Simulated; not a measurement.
Bk67+, configuration [Ar] 3d10 4s2 (the NIST ground configuration). Method: Dirac Kohn-Sham, exchange-only PBE, spin-unpolarised, spherical densities, finite nucleus; Fermi nuclear charge, rms radius 5.82 fm (estimated from 0.836 A^(1/3) + 0.57 fm); computed with a radial shooting solver on a logarithmic mesh with Libxc functionals.

Spin-orbit splittings of the eigenvalues, e(l+1/2) - e(l-1/2), with zeta = 2 splitting/(2l+1) and mean radii in bohr:

| shell | occ. | splitting (eV) | zeta (eV) | <r> j=l-1/2 | <r> j=l+1/2 |
|---|---|---|---|---|---|
| 2p | 6 | 5023 | 3349 | 0.04166 | 0.05252 |
| 3p | 6 | 1227 | 818.0 | 0.1245 | 0.1426 |
| 3d | 10 | 246.2 | 98.48 | 0.1222 | 0.1274 |
| 4p | 0 | 436.8 | 291.2 | 0.2569 | 0.2822 |

Timing: the run behind this took 0.08 s on one thread (processor not recorded).
